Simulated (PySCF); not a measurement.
**Cf⁹²⁺ (californium, charge +92): Hartree-Fock from Schrödinger to Dirac-Coulomb-Breit**

Occupied: 1s1/2, 2s1/2, 2p1/2. Hartree-Fock calculated with PySCF 2.14 in an uncontracted even-tempered set (15 s from 32 bohr⁻², ratio 2.7; 13 p from 38 bohr⁻², ratio 2.7), Gaussian nucleus throughout. NR is non-relativistic, sf-X2C the spin-free one-electron X2C Hamiltonian, X2C adds the bare one-electron spin-orbit term, X2C-SNSO screens it by Boettger's factors, DC is four-component Dirac-Coulomb, and the Gaunt and Breit terms are added at first order (total energies over the DC spinors, levels after relaxing the spinors in that mean field). QED terms are absent. Levels marked empty are virtual spinors of this ion.

| level (eV) | X2C | X2C-SNSO |
| --- | --- | --- |
| 1s1/2 | -148017.9 | -148025.3 |
| 2s1/2 | -37003.7 | -37005.8 |
| 2p1/2 | -36664.2 | -36543.4 |
| 2p3/2 (empty) | -30459.0 | -30486.2 |
| 3s1/2 (empty) | -15306.2 | -15306.6 |

Task: Where do the four-component calculations put these levels?

Result: 1s1/2: DC -148219.3, DC+Gaunt -147673.0, DC+Breit -147690.1; 2s1/2: DC -37038.7, DC+Gaunt -36975.6, DC+Breit -36981.5; 2p1/2: DC -36589.7, DC+Gaunt -36462.0, DC+Breit -36473.7; 2p3/2 (empty): DC -30494.0, DC+Gaunt -30442.9, DC+Breit -30454.8; 3s1/2 (empty): DC -15315.2, DC+Gaunt -15297.7, DC+Breit -15300.3 (eV).

```json
{"Hamiltonian": "X2C", "E (hartree)": "-16721.5432", "E − E(DC) (hartree)": "5.9154", "CPU seconds": "0.11"}
{"Hamiltonian": "X2C-SNSO", "E (hartree)": "-16712.5643", "E − E(DC) (hartree)": "14.8942", "CPU seconds": "0.11"}
{"Hamiltonian": "DC", "E (hartree)": "-16727.4585", "E − E(DC) (hartree)": "0.0000", "CPU seconds": "5.5"}
{"Hamiltonian": "DC+Gaunt", "E (hartree)": "-16699.7497", "E − E(DC) (hartree)": "27.7088", "CPU seconds": "9"}
{"Hamiltonian": "DC+Breit", "E (hartree)": "-16701.0697", "E − E(DC) (hartree)": "26.3888", "CPU seconds": "29"}
```

Weight of the small component: 1s1/2 0.148, 2s1/2 0.0369, 2p1/2 0.0369, 2p3/2 0.0308, 3s1/2 0.0152.

Koopmans' value for the highest occupied level at DC+Breit: 36473.7 eV, against an ionisation energy of 36500 ± 400 eV (theoretical estimate listed by NIST; NIST Atomic Spectra Database, ionization energies); the former lacks relaxation, correlation, QED and recoil.

The whole ladder took 45 s of wall time on 1 thread of AMD EPYC 9R45 96-Core Processor (shared host), launched as `OMP_NUM_THREADS=1 python relrun2.py TASK.json OUT` (a driver that calls PySCF for each Hamiltonian).
